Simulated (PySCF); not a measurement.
## From computed data to an observable: chemical shift, span and skew from a shielding tensor

B(F)2(Cl)(HOMe) (CH₄BClF₂O), SMILES CO.FB(F)Cl (of its parts, which are bonded in the computed structure), neutral, multiplicity 1. Atoms are numbered in the order given.

```xyz
10

B      0.3401     0.0781     0.4825
F     -0.0881     1.2977     0.8946
F      1.6112    -0.2321     0.8260
Cl    -0.8950    -1.2542     0.6317
C     -0.5496     0.8931    -1.9229
O      0.5233     0.2743    -1.1854
H     -0.7023     1.9280    -1.5871
H     -1.4399     0.2927    -1.7042
H     -0.3156     0.8475    -2.9946
H      1.3747     0.7188    -1.3311
```

Geometry: B3LYP-D3(BJ)/def2-SVP.

GIAO shieldings from B3LYP/pcSseg-1 (PySCF), non-relativistic, no solvent. The symmetric part of the tensor of C5 has the principal values 92.9, 101.5, 178.3 ppm. The same nucleus in TMS has σ = 181.3 ppm at this level (PySCF, at its B3LYP-D3(BJ)/def2-TZVP geometry). Without spin–orbit terms, shifts of atoms bonded to Cl or Br come out too high.

**Question.** Work out the isotropic shielding, the ¹³C shift against TMS, the span and the skew.

**Answer.** 
σ(iso) = (σ11 + σ22 + σ33)/3 = 124.2 ppm. δ = σ(ref) − σ(iso) = 181.3 − (124.2) = 57.1 ppm.
Span Ω = σ33 − σ11 = 85.4 ppm. Skew κ = 3(σ(iso) − σ22)/Ω = 0.80. Tumbling in solution averages the tensor to δ; in a static solid the shielding alone would spread this spin-1/2 line over Ω.
